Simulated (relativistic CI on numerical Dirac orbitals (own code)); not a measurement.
**Slater and spin-orbit integrals, Cm⁹⁴⁺**

Calculated at this level of theory: Dirac-Coulomb-Breit CI, orbitals from a KLI potential per configuration, model QED, unscaled Slater integrals (own radial code, finite nucleus).

Slater integrals F^k, G^k are unscaled and averaged over j, outside the closed core (none); ζ comes from projecting the Hamiltonian with its Breit term on Σ l·s of the shell.

- 1s 2s: G^0(1s,2s) = 825280 cm⁻¹; <r>(1s) = 0.01269, <r^2>(1s) = 0.0002273, <r>(2s) = 0.05046, <r^2>(2s) = 0.003078 (bohr units).
- 1s 2p: G^1(1s,2p) = 971480, ζ(2p) = 2.897e+07 cm⁻¹; <r>(1s) = 0.01269, <r^2>(1s) = 0.0002273, <r>(2p) = 0.04664, <r^2>(2p) = 0.002692 (bohr units).
- 1s 3s: G^0(1s,3s) = 210180 cm⁻¹; <r>(1s) = 0.01268, <r^2>(1s) = 0.000227, <r>(3s) = 0.1202, <r^2>(3s) = 0.01668 (bohr units).

Averages of the first 10 configurations, taken without configuration mixing, which lowers the lowest level and can move excited configurations by several eV; other configurations of the list can lie among them:

```tsv
Configuration	Parity	States	Average energy above the lowest level (eV)
1s2	even	1	2
1s 2s	even	4	106122
1s 2p	odd	12	109822
1s 3s	even	4	127438
1s 3p	odd	12	128537
1s 3d	even	20	129315
1s 4s	even	4	134641
1s 4p	odd	12	135098
1s 4d	even	20	135424
1s 4f	odd	28	135537
```

Time and hardware: a run of the calculation behind this needed 1.4 s of wall time on one thread (processor not recorded).
